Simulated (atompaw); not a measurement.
## LDA (PW92) PAW (atompaw) dataset for Sb (Z = 51), scalar-relativistic all-electron reference.

atompaw 4.2.0.5 input, output lines left out:

```
Sb 51
LDA-PW scalarrelativistic loggrid 1500 logderivrange -4 5 226
5 5 4 0 0 0
5 1 1
0 0 0
c
c
c
c
v
c
c
c
v
c
c
1
2.20 1.65 1.85 1.30
y
-1.7
n
y
-0.75
n
custom polynom gramschmidtortho besselshape
2 0.5 vpsmatchnc
2.20
2.20
2.20
2.20
```

All-electron outer shells of the reference configuration (LDA (PW92), scalar-relativistic, ld1.x):

```csv
shell,level (eV),outermost node (bohr),outermost maximum (bohr)
5s,-29.82,0.95,1.83
5p,-20.41,1.03,2.16
```

Task: Is a potential produced?

Result: No. atompaw 4.2.0.5 stopped with "atompaw: The overlap operator has at least one negative eigenvalue!": the overlap operator built from these waves and projectors is not positive definite.

Time and hardware: the atompaw run behind this lasted 1.6 s of wall time on one thread (processor not recorded).
